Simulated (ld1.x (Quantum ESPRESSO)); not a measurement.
# Pseudopotential generation for radon (Rn): RRKJ, PBE, scalar-relativistic.

```json
{
  "Element": "Rn",
  "Generator": "ld1.x (Quantum ESPRESSO) 7.5",
  "Type": "norm-conserving RRKJ (Kleinman–Bylander form)",
  "Functional": "PBE",
  "Relativity": "scalar-relativistic",
  "Frozen core": "[Xe]",
  "Valence charge": "32",
  "Reference configuration": "4f14 5d10 6s2 6p6",
  "Partial waves": "6s (bound): rc 1.55 bohr; 6p (bound): rc 1.60 bohr; 4f (bound): rc 0.60 bohr; 5d (bound): rc 1.25 bohr",
  "Local potential": "the d channel",
  "Core correction": "none",
  "rho0": "0.01"
}
```

Poles of the logarithmic derivatives, all-electron (AE) and pseudo (PS). s: poles at -14.8, 4.2 (AE) and -9.1, 3.6 (PS) Ry. p: poles at -9.2 (AE) and -1.9 (PS) Ry. d: poles at -2.6 (AE) and -2.6 (PS) Ry. f: poles at 4.5 (AE) and no energy (PS) Ry. Test radius 1.76 bohr.

* Ghost test: ghost states, extra bound levels that the all-electron valence spectrum of the same l lacks: s at -124.1 eV, p at -27.0 eV (other channels not judged); a true bound ghost makes a file unfit for plane-wave use (spherical-Bessel basis up to 400 Ry, 20 bohr box)
* Largest excitation error: -4550 meV (all-electron minus pseudo) for 4f13 5d10 6s2 6p6, out of 7 test configurations

The run behind this needed 2.6 s (wall time) on one thread (processor not recorded).
